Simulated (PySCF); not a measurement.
The geometry has C5v symmetry (within 0.05 Å) and had no frequency check at the DFT level, so a distortion to lower symmetry isn't ruled out.

B3LYP has the VWN-RPA correlation part, as in Gaussian. 

**SB11H11 (charge 0, multiplicity 1)**

Level of theory: B3LYP-D3(BJ)/def2-SVPD // PBE0-D3(BJ)/def2-SVP (PySCF 2.14.0).

The HOMO is -9.00 eV and the dipole moment is 3.34 D. The LUMO is -1.84 eV. The HOMO–LUMO gap is 7.16 eV, the total energy is -678.1250 Ha and the cost comes out as about 28 core-minutes (a rough figure).

```xyz
23

S     -0.9542     1.5448     0.8698
B      0.5560     1.6466    -0.4313
B     -0.5847    -1.4802     0.4610
B      0.9799    -0.8396     1.0394
B     -1.0860     0.9743    -1.0383
B      0.8965     0.9063     1.2576
B     -0.5348    -0.2237     1.6942
B      0.7519    -1.2173    -0.6854
B     -0.9092    -0.7747    -1.1484
B      0.4547     0.3021    -1.5644
B      1.6222     0.2620    -0.2123
B     -1.7600    -0.1816     0.2754
H      0.8372     2.7908    -0.6402
H     -0.9981    -2.5585     0.7860
H      1.6932    -1.4565     1.7810
H     -1.8360     1.6963    -1.6285
H      1.3917     1.5854     2.1094
H     -0.9386    -0.2543     2.8204
H      1.3203    -2.1376    -1.2035
H     -1.5564    -1.3449    -1.9822
H      0.7897     0.5074    -2.6980
H      2.7981     0.4384    -0.3721
H     -2.9334    -0.1858     0.5102
```
